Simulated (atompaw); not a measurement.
**As: PAW (atompaw) pseudisation with PBE, scalar-relativistic reference atom.**

atompaw 4.2.0.5 input, output lines left out:

```
As 33
GGA-PBE scalarrelativistic loggrid 1500 logderivrange -5 5 251
4 4 3 0 0 0
4 1 3
0 0 0
c
c
c
v
c
c
v
v
2
1.65 1.25 1.20 0.95
y
-0.2
n
y
0.3
n
y
-2.45
n
custom polynom vanderbiltortho besselshape
3 -0.5 troulliermartins
1.35
1.35
1.65
1.65
0.95
0.95
```

All-electron outer shells of the reference configuration (PBE, scalar-relativistic, ld1.x):

| shell | level (eV) | outermost node (bohr) | outermost maximum (bohr) |
| --- | --- | --- | --- |
| 3s | -190.31 | 0.25 | 0.52 |
| 3p | -133.68 | 0.22 | 0.52 |
| 3d | -40.65 | – | 0.47 |
| 4s | -14.49 | 0.73 | 1.61 |
| 4p | -5.19 | 0.78 | 2.00 |

Does the generator finish with these settings?

Yes, a potential is produced.

Estimate the cutoffs (Ry, on a coarse ladder) from which the occupation-weighted sum of valence levels, in a spherical-Bessel basis at the reference potential, stays within 10 and 1 mRy of its value at 400 Ry.

180 Ry and 300 Ry.

Does the potential have ghost states?

Ghost states, extra bound levels that the all-electron valence spectrum of the same l lacks: s at -199.6 eV, p at -108.8 eV. A true bound ghost makes a file unfit for plane-wave use.

Is the overlap operator S = 1 + Σ q|β⟩⟨β| positive definite (Bessel basis up to 400 Ry)?

Yes: its lowest eigenvalue is 0.49 (s channel).

Which valence shell sets the plane-wave cutoff?

3d: its level needs 180 Ry to come within 1 mRy, against 35 Ry for 4s.

Timing: the atompaw run behind this took 9.3 s on one thread (processor not recorded).
